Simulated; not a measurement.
Reaction (SMILES): [BeH2] (BeH2) -> [BeH2] (BeH2) as triplet, charge 0 (to the triplet)

Wanted: adiabatic triplet-singlet gap, E(triplet) - E(singlet) (0 K, with zero-point energies), in eV. Conventions: non-relativistic; no dispersion term unless named; UHF or UKS for open shells; no spin-orbit coupling. First-principles rows: single points at B3LYP-D3(BJ) geometries, with unscaled harmonic terms from B3LYP/6-31G* at its own minima. Levels can end on unlike triplets.

```csv
species,coefficient,"E at HF/STO-3G, Eh","E at PBE/def2-TZVPD, Eh","zero-point energy, kcal/mol"
[BeH2] (BeH2),-1,-15.56009,-15.86127,8.32
"[BeH2] (BeH2) as triplet, charge 0",+1,-15.39644,-15.74875,5.50
```

 1 Eh = 27.2114 eV and 1 eV = 23.0605 kcal/mol.

Problem. Work the quantity out at each level.

Solution. 
- HF/STO-3G: the sum of coefficient times E is 0.16365 Eh, or 4.453 eV; the thermal terms add -0.122. Result: 4.33 eV.
- PBE/def2-TZVPD: the sum of coefficient times E is 0.11252 Eh, or 3.062 eV; the thermal terms add -0.122. Result: 2.94 eV.
